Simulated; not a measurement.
Results of a calculation; reference values are marked as such.
The ruthenium ion Ru4+, configuration [Ar] 3d10 4s2 4p4 4d4 4f2 (not the ground configuration).

Code: a radial shooting solver on a logarithmic mesh with Libxc functionals. Model: non-relativistic Kohn-Sham, RPBE, spin-polarised, spherical densities, point nucleus; open shells are filled with parallel spins first (spin-orbit coupling, left out, can overturn this in heavy ions); relativity is left out, which matters for an element this heavy.

Energy parts (eV):
total: -120662.774
kinetic: 120613.414
electron-nucleus: -284666.445
Hartree: 46900.431
exchange-correlation: -3510.174

Orbitals (lengths in bohr, moments of r in powers of bohr; <r^-3> diverges for s and p1/2):
orbital	occ.	eigenvalue (eV)	<r>	<r^-3>
1s up	1	-21405.96	0.03463	-
1s down	1	-21405.56	0.03463	-
2s up	1	-3082.671	0.1509	-
2s down	1	-3081.566	0.1508	-
2p up	3	-2857.243	0.1291	2682
2p down	3	-2856.209	0.1291	2682
3s up	1	-597.4051	0.4143	-
3s down	1	-596.5295	0.4140	-
3p up	3	-509.0524	0.4077	455.6
3p down	3	-508.0240	0.4073	455.4
3d up	5	-346.7861	0.3826	69.13
3d down	5	-345.4382	0.3819	69.19
4s up	1	-136.5978	1.013	-
4s down	1	-128.7783	1.010	-
4p up	3	-109.1137	1.077	77.79
4p down	1	-101.2320	1.078	78.86
4d up	4	-64.3273	1.272	8.658
4d down	0	-56.8014	1.298	8.464
4f up	2	-24.0295	2.191	0.4206
5s up	0	-43.5418	2.278	-
5s down	0	-39.5431	2.316	-
5p up	0	-35.7391	2.532	15.51
5d up	0	-24.1511	3.240	1.596
5f up	0	-13.7248	4.845	0.1572

The highest occupied level is 4f up at -24.029 eV. The configuration is held as typed, so some empty levels lie below it. The density falls to 0.001 e/bohr^3 at r = 3.82 bohr. Virial ratio -V/T = 2.00041.

Timing: the calculation behind this needed 0.25 s of wall time on one thread (processor not recorded).
